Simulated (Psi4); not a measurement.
H6Ga2, singlet, at the geometry of the source list. Base run: B3LYP/6-31G (Psi4).

Psi4 was given this input:
```
memory 2 GB

molecule {
0 1
Ga    1.31930000   -0.00000000    0.00000000
Ga   -1.31930000   -0.00000000    0.00000000
H     0.00000000    1.25700000   -0.00000000
H     2.04980000    0.00000000    1.36690000
H     2.04980000    0.00000000   -1.36690000
H     0.00000000   -1.25700000   -0.00000000
H    -2.04980000    0.00000000    1.36690000
H    -2.04980000    0.00000000   -1.36690000
}

set {
  basis 6-31g
}

energy('b3lyp')
print_variables()
```

Variants of this job, named by their change:

```
change                                                             basis functions       E (Eh)                outcome
-----------------------------------------------------------------  ---------------  -----------  ---------------------
base                                                                            70  -3852.48565              converged
basis = cc-pVTZ-DK; relativity = spin-free X2C (with scf_type pk)              170            -  cut at the time limit
basis = cc-pVTZ-DK; relativity = none (with scf_type pk)                       170            -  cut at the time limit
basis = cc-pVDZ-DK; relativity = none (with scf_type pk)                        84  -3833.50924              converged
basis = cc-pVDZ-DK; relativity = spin-free X2C (with scf_type pk)               84  -3891.24508              converged
```

Absolute energies of different levels of theory aren't comparable as measures of quality.

Basis sets contracted for a relativistic Hamiltonian are a mismatch without it, so the rows without relativity aren't non-relativistic limits. No row has spin-orbit coupling; sets with core potentials leave out the core electrons.
